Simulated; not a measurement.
C₂H₆F₂Ge, SMILES `C[C](F)(F)[GeH3]`. Charge 0, multiplicity 1. Correlated methods include outer-core shells of Ge, which these sets cover unevenly. Scalar relativity is left out up to krypton.

```tsv
atom	x (Å)	y (Å)	z (Å)
C1	0.097	1.423	0.325
C2	-0.652	0.150	0.061
F3	-1.521	0.352	-0.980
F4	-1.433	-0.140	1.151
Ge5	0.463	-1.461	-0.356
H6	0.762	1.299	1.181
H7	-0.617	2.222	0.539
H8	0.690	1.698	-0.549
H9	1.397	-1.728	0.833
H10	-0.476	-2.649	-0.588
H11	1.290	-1.166	-1.616
```

(1) Give the diagnostics of a CCSD(T)/def2-TZVPP run (frozen core, the Gaussian-basis code of the program). (Estimate.)

## Answers

(1) The program gave: T1 = 0.0119, largest single amplitude 0.016, largest double 0.026, (T) share of the correlation energy 3.3 %, 9 CCSD cycles. The RHF solution is stable towards an unrestricted one. T1 lies under the customary mark of 0.02 for closed shells.
